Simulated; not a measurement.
Results of a calculation; reference values are marked as such.
All-electron atom: K in [Ar] 4s1 (the NIST ground configuration). Level of theory: non-relativistic Kohn-Sham, exchange-only r2SCAN, spin-unpolarised, spherical densities, point nucleus; meta-GGA in the generalised Kohn-Sham scheme (a radial shooting solver on a logarithmic mesh with Libxc functionals).

Normalised radial functions P(r) = r R(r), r in bohr:

r,1s
0.006253,0.8976
0.007222,1.0178
0.00834,1.1507
0.009632,1.2968
0.01112,1.4559
0.01285,1.6274
0.01484,1.8100
0.01713,2.0014
0.01979,2.1983
0.02285,2.3960
0.02639,2.5883
0.03048,2.7676
0.0352,2.9246
0.04065,3.0489
0.04695,3.1292
0.05422,3.1544
0.06262,3.1148
0.07232,3.0036
0.08352,2.8185
0.09646,2.5632
0.1114,2.2485
0.1286,1.8924
0.1486,1.5191
0.1716,1.1554
0.1982,0.8273
0.2289,0.5526
0.2664,0.3306
0.3077,0.1846
0.3553,0.0925
0.4104,0.0411
0.4739,0.0158
0.5473,0.0052
0.6321,0.0014
0.73,0.0003
0.8431,0.0001
0.9737,0.0000
1.124,0.0000
1.299,0.0000
1.5,0.0000
1.732,0.0000
2,0.0000
2.31,0.0000
2.668,0.0000
3.081,0.0000
3.558,0.0000
4.11,0.0000
4.746,0.0000
5.481,0.0000
6.33,0.0000
7.311,0.0000
8.443,0.0000
9.751,0.0000
11.26,0.0000
13,0.0000
15.02,0.0000
17.35,0.0000
20.03,0.0000
23.13,0.0000

1s: eigenvalue -3521.8 eV, 0 radial nodes, <r> = 0.0816 bohr, 90 % of the charge inside 0.145 bohr.

Time and hardware: the run behind this needed 3.9 s of wall time on one thread (processor not recorded).
